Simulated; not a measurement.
Values are calculated unless marked as measured or tabulated.
All-electron atom: Lu37+ in [Ar] 3d10 4s2 4p4.

Level of theory: Dirac Kohn-Sham, PBEsol, spin-unpolarised, spherical densities, finite nucleus; open shells fill j = l - 1/2 first; Fermi nuclear charge, rms radius 5.37 fm (a radial shooting solver on a logarithmic mesh with Libxc functionals).

Energy parts (Ry):
| part | energy |
|---|---|
| total | -27519.1931 |
| kinetic | 30855.2559 |
| electron-nucleus | -64084.7706 |
| Hartree | 6181.2188 |
| exchange-correlation | -470.8972 |

Orbitals (lengths in bohr, moments of r in powers of bohr; <r^-3> diverges for s and p1/2; r(max) is where P^2 peaks):
orbital	occ.	eigenvalue (Ry)	<r^-3>	r(max)	<r>	<r^4>
1s1/2	2	-4757.904	-	0.01214	0.01933	7.083e-07
2s1/2	2	-907.3984	-	0.06949	0.08119	0.0001072
2p1/2	2	-871.9379	-	0.05191	0.06735	0.00006499
2p3/2	4	-789.7127	14170	0.05842	0.07493	0.00009141
3s1/2	2	-292.3713	-	0.1948	0.2095	0.003782
3p1/2	2	-276.9107	-	0.1826	0.1991	0.003332
3p3/2	4	-258.8191	3257	0.1957	0.2125	0.004238
3d3/2	4	-232.9883	561.0	0.1534	0.1859	0.002841
3d5/2	6	-228.9930	484.4	0.1570	0.1901	0.003056
4s1/2	2	-135.1146	-	0.4184	0.4254	0.05742
4p1/2	2	-128.5578	-	0.4145	0.4226	0.05767
4p3/2	2	-122.8581	1049	0.4355	0.4423	0.06867
4d3/2	0	-112.2728	176.0	0.4191	0.4312	0.06585
4d5/2	0	-111.0342	151.3	0.4250	0.4368	0.06904
5s1/2	0	-77.61140	-	0.7489	0.7258	0.4633

The highest occupied level is 4p3/2 at -1671.6 eV. For comparison, the ionisation energy in NIST's Atomic Spectra Database is 1696 eV (theoretical). In exact Kohn-Sham theory the highest level is minus the ionisation energy, but local and semilocal functionals leave it too shallow, through self-interaction and a potential that decays too fast; potentials with the right tail come closer. The electron density at the nucleus is 1.112e+06 e/bohr^3. The density falls to 0.001 e/bohr^3 at r = 1.07 bohr. Summed over all electrons, <r^2> = 2.126 bohr^2, which gives a Langevin (diamagnetic) susceptibility term of -1.68 x 10^-6 cm^3/mol.

Beside tabulated values, note that spin-unpolarised runs miss the spin-polarisation part of the exchange energy of open shells.

Cost: the calculation behind this took 0.09 s on one thread (processor not recorded).
